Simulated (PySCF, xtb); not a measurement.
Al(F)2(Cl)(NH3) (AlClF2H3N), SMILES N.[Al]([F])([F])[Cl] (of its parts, which are bonded in the computed structure), neutral, multiplicity 1.

Harmonic wavenumbers (cm⁻¹) from GFN2-xTB (xtb) at its own minimum, in rising order: 71, 98, 124, 151, 180, 237, 376, 445, 457, 506, 739, 798, 1220, 1469, 1474, 3380, 3399, 3404.

Q: What does PySCF 2.14.0 with B3LYP-D3(BJ)/def2-SVP give at its own minimum? (An estimate is asked for; the answer gives what the named calculation found.)

A: 120, 132, 140, 188, 228, 265, 458, 508, 641, 650, 806, 922, 1220, 1616, 1616, 3447, 3565, 3567. Paired by order, the mean absolute difference is 87 cm⁻¹ and the zero-point energies are 26.5 and 28.7 kcal/mol.
